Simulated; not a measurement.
Reactions of C2H5FSn (`C=[CH][SnH2][F]`).

Calculated with an electronic-structure code (gas phase, PBE0-D4/def2-TZVP geometries, no zero-point term in ΔE). CBS: MP2 limit from def2 TZ/QZ plus the TZ coupled-cluster correction, frozen cores. This one scheme is used for every species, atoms too. DFT in def2-TZVPP. B3LYP here is the variant with VWN-RPA as its local correlation; programs differ in this. No spin–orbit coupling; open shells (•) take unrestricted orbitals. Spin–orbit coupling would lower the free atoms: a little for C, F; strongly for Sn. def2 core potentials past Kr. Bonds to Br, Ge, Sn are less sure, by a few kJ/mol each and by 10 to 20 or more in all where they break to atoms, as the def2 sets lack core-valence functions. Scalar relativity is left out up to krypton. Each species was taken in one conformer, which may not be the lowest.

```json
{"reaction": "`C=[CH][SnH2][F]` + `F[Si](F)(F)S` → `C=CS[Si](F)(F)F` + `[F][SnH3]`", "B3LYP-D4 (kcal/mol)": "5.8", "ωB97X-V (kcal/mol)": "6.3"}
{"reaction": "`C=[CH][SnH2][F]` + CH₄ → `C=[CH][SnH2][CH3]` + H–F", "B3LYP-D4 (kcal/mol)": "22.1", "ωB97X-V (kcal/mol)": "21.9"}
{"reaction": "`C=[CH][SnH2][F]` → 2 C• + F• + 5 H• + Sn•", "B3LYP-D4 (kcal/mol)": "744.5", "ωB97X-V (kcal/mol)": "749.4"}
{"reaction": "`C=[CH][SnH2][F]` + H₂ → `C=[CH][SnH3]` + H–F", "B3LYP-D4 (kcal/mol)": "11.2", "ωB97X-V (kcal/mol)": "11.0"}
{"reaction": "`C=[CH][SnH2][F]` + HCl → `C=[CH][SnH2][Cl]` + H–F", "B3LYP-D4 (kcal/mol)": "-7.9", "ωB97X-V (kcal/mol)": "-7.4"}
{"reaction": "`C=[CH][SnH2][F]` + H–F → `[F][SnH2][F]` + `C=C`", "B3LYP-D4 (kcal/mol)": "-18.9", "ωB97X-V (kcal/mol)": "-19.1"}
{"reaction": "`C=[CH][SnH2][F]` + HBr → `C=[CH][SnH2][Br]` + H–F", "B3LYP-D4 (kcal/mol)": "-11.4", "ωB97X-V (kcal/mol)": "-10.8"}
{"reaction": "`C=[CH][SnH2][F]` + `N=C=O` → `O=C=[N][SnH2][F]` + `C=C`", "B3LYP-D4 (kcal/mol)": "-15.1", "ωB97X-V (kcal/mol)": "-15.5"}
{"reaction": "`C=[CH][SnH2][F]` + `C=C` → `C=[CH][SnH2][CH]=C` + H–F", "B3LYP-D4 (kcal/mol)": "20.6", "ωB97X-V (kcal/mol)": "20.7"}
{"reaction": "`C=[CH][SnH2][F]` + `[NH2][GeH2][F]` → `C=C[NH][GeH2][F]` + `[F][SnH3]`", "B3LYP-D4 (kcal/mol)": "4.5", "ωB97X-V (kcal/mol)": "5.2"}
```

Task: Give the CCSD(T)/CBS values in the same order. (An estimate is asked.)

Result: The calculation gave: 8.4, 18.4, 751.2, 10.0, -9.5, -16.3, -14.0, -15.2, 17.3, 8.3 kcal/mol.

Largest T1 diagnostic: 0.018, for `N=C=O`.

Wall times of runs on species here (2 to 13 atoms): PBE0-D4/def2-TZVPP single point (20 runs), 0.05 to 4.6 s each on 2 to 4 threads, plus one NVIDIA H100 GPU for one of the runs; wB97X-V/def2-TZVPP single point (20 runs), 0.15 to 11 s each on 2 to 4 threads, plus one NVIDIA H100 GPU for one of the runs; CCSD(T)/def2-TZVPP single point (20 runs), 0.1 s to 8.6 min each on 2 to 4 threads, plus one NVIDIA H100 GPU for 2 of the runs; PBE0-D4/def2-TZVP vibrational analysis (17 runs), 0.15 s to 2.6 min each on 2 to 4 threads. They ran on various AMD EPYC, Arm Neoverse and Intel Xeon processors (where recorded). Some hosts and some GPUs were shared, so the times are rough. The program was a development build.
